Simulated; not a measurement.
Input (CCSD(T)/def2-SVPD):

Input:
```yaml
crystal:
  periodic: [false, false, false]
  atoms:
    - {symbol: Ga, position_ang: [1.69086545, -0.00603999, 0.00379192]}
    - {symbol: Ga, position_ang: [-1.69086545, 0.00603999, -0.00379192]}
    - {symbol: Cl, position_ang: [0.00602372, 1.68750091, 0.00189410]}
    - {symbol: H, position_ang: [2.29560098, -0.00980256, 1.43274245]}
    - {symbol: H, position_ang: [2.30201533, -0.00662072, -1.42243188]}
    - {symbol: Cl, position_ang: [-0.00602372, -1.68750091, -0.00189410]}
    - {symbol: H, position_ang: [-2.30201533, 0.00662072, 1.42243188]}
    - {symbol: H, position_ang: [-2.29560098, 0.00980256, -1.43274245]}
basis:
  gaussian:
    orbitals: def2-SVPD
magnetization: {spin_polarized: false}
correlation: {method: ccsd_t, electrons: outside_noble_gas}
output: {forces: true}
```

End of the output:

```
integrals: 0.51 GiB planned
1536 factors; integrals over basis functions are off by at most 1.2e-3 eV
mean field: 1.59 GiB planned
mean field evaluation 1: about -129720.2454 eV, gradient 1.8e1 eV
mean field evaluation 2: about -129720.2734 eV, gradient 1.8e1 eV
mean field evaluation 4: about -129721.4774 eV, gradient 2.6e0 eV
mean field evaluation 8: about -129721.4990 eV, gradient 1.0e-1 eV
mean field evaluation 16: about -129721.3008 eV, gradient 8.7e0 eV
mean field -129721.49907162 eV, -4767.1771624917 hartree, gradient 1.1e-6 eV, S^2 0.000000; 0 other end points of the search recorded, 0 dependent functions left out
38 core orbitals not correlated
reference -129721.49907162 eV, -4767.1771624917 hartree; 12, 12 occupied and 112, 112 virtual orbitals, 1536 factors
densities: 1.74 GiB planned
second order -12.06070456 eV of doubles, -0.00000000 eV of singles
coupled cluster: 0.93 GiB planned
cycle   1  -13.09108609 eV  change    -1.0e0 eV  update   7.9e-2
cycle   2  -13.45914573 eV  change   -3.7e-1 eV  update   2.5e-2
cycle   3  -13.49894140 eV  change   -4.0e-2 eV  update   8.0e-3
cycle   4  -13.49549833 eV  change    3.4e-3 eV  update   2.1e-3
cycle   5  -13.49482054 eV  change    6.8e-4 eV  update   5.8e-4
cycle   6  -13.49483014 eV  change   -9.6e-6 eV  update   2.1e-4
cycle   7  -13.49485535 eV  change   -2.5e-5 eV  update   6.2e-5
cycle   8  -13.49487092 eV  change   -1.6e-5 eV  update   1.8e-5
cycle   9  -13.49487234 eV  change   -1.4e-6 eV  update   5.8e-6
perturbative correction -0.35306227 eV, -0.0129747992 hartree
the calculation of the forces begins
Total energy: -129735.34700623 eV, -4767.6860647022 hartree
Atom 0 at     1.690865    -0.006040     0.003792 Å, force     0.109679    -0.000392     0.000246 eV/Å
Atom 1 at    -1.690865     0.006040    -0.003792 Å, force    -0.109679     0.000392    -0.000246 eV/Å
Atom 2 at     0.006024     1.687501     0.001894 Å, force     0.000964     0.270116     0.000303 eV/Å
Atom 3 at     2.295601    -0.009803     1.432742 Å, force     0.126356    -0.000690     0.213073 eV/Å
Atom 4 at     2.302015    -0.006621    -1.422432 Å, force     0.127312    -0.000216    -0.212504 eV/Å
Atom 5 at    -0.006024    -1.687501    -0.001894 Å, force    -0.000964    -0.270116    -0.000303 eV/Å
Atom 6 at    -2.302015     0.006621     1.422432 Å, force    -0.127312     0.000216     0.212503 eV/Å
Atom 7 at    -2.295601     0.009803    -1.432742 Å, force    -0.126356     0.000690    -0.213072 eV/Å
Dipole moment:    -0.000000     0.000000    -0.000000 e Å
```
